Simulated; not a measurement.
Consider the ligand exchange at a Ge–Cl bond: `[Cl][GeH3]` + `N=C=O` → `O=C=[N][GeH3]` + HCl.

Gas-phase electronic energies from the program, PBE0-D4/def2-TZVP geometries. CCSD(T)/CBS is the MP2 limit (def2-TZVPP, def2-QZVPP) plus CCSD(T) − MP2 in def2-TZVPP, frozen cores. This one scheme is used for every species. Functionals use def2-TZVPP. For Ge outer-core shells are correlated without core-valence functions, which leaves a few kJ/mol of doubt a bond. Scalar relativity is left out up to krypton. Each species was taken in one conformer, which may not be the lowest.

`[Cl][GeH3]`:

Cartesian coordinates in Å:
```
Cl 1.463 1.312 -0.344
Ge -0.118 -0.106 0.028
H -0.383 -0.099 1.536
H 0.379 -1.472 -0.454
H -1.341 0.365 -0.765
```

`N=C=O`:

Cartesian coordinates in Å:
```
N 0.254 0.017 0.722
C 0.116 -0.001 -0.478
O 0.124 -0.014 -1.638
H -0.493 -0.002 1.394
```

`O=C=[N][GeH3]`:

Cartesian coordinates in Å:
```
O 0.726 2.775 -0.730
C 0.404 1.655 -0.685
N 0.065 0.506 -0.717
Ge -0.240 -0.958 0.343
H -0.675 -2.073 -0.609
H -1.350 -0.600 1.338
H 1.070 -1.305 1.061
```

HCl:

```xyz
2

Cl   -0.063    0.319   -0.550
H     0.063   -0.319    0.550
```

CCSD(T)/CBS gives +0.28 eV.

Task: Another level gave +0.38 eV. Which?
A. BHLYP/def2-TZVPP
B. RPA@PBE/def2-TZVPP
C. HF/def2-TZVPP
D. BLYP/def2-TZVPP

Result: D. BLYP 0.38, BHLYP 0.32, HF/def2-TZVPP 0.27, RPA@PBE/def2-TZVPP 0.23 eV.

Largest T1 diagnostic among the species: 0.018.

Leaving LDA and LC-ωPBE aside and taking each functional with its dispersion term where it has one, the values, not all of them listed here, spread over 0.09 eV, from CAM-B3LYP-D4 to PBE-D4. LDA lies −0.04 eV from PBE without D4. In def2-TZVPP, CCSD(T) changes the Hartree–Fock value by −0.03 eV (the triples alone add +0.00 eV) and MP2 changes it by −0.04 eV. From BLYP to BHLYP (50 % exact exchange), in def2-TZVPP and without D4, ΔE moves by −0.06 eV.

CCSD(T)/CBS has its own doubt, a few kJ/mol and more with outer-core shells, so smaller differences from it don't rank the levels.

Wall times of runs on species here (2 to 7 atoms): PBE0-D4/def2-TZVPP single point (4 runs), 0.2 to 1.9 s each on 2 threads; CAM-B3LYP-D4/def2-TZVPP single point (4 runs), 0.25 to 2.6 s each on 2 threads; LC-wPBE/def2-TZVPP single point, 2 s on 2 threads; CCSD(T)/def2-TZVPP single point (4 runs), 0.25 to 4.3 s each on 2 threads, plus one NVIDIA H100 GPU for one of the runs; PBE0-D4/def2-TZVP relaxation (4 runs), 0.65 to 21 s each on 2 threads; PBE0-D4/def2-TZVP vibrational analysis (4 runs), 1.5 to 85 s each on 2 threads. The processor was AMD EPYC 7R13 (where recorded). Some hosts and some GPUs were shared, so the times are rough. The program was a development build.
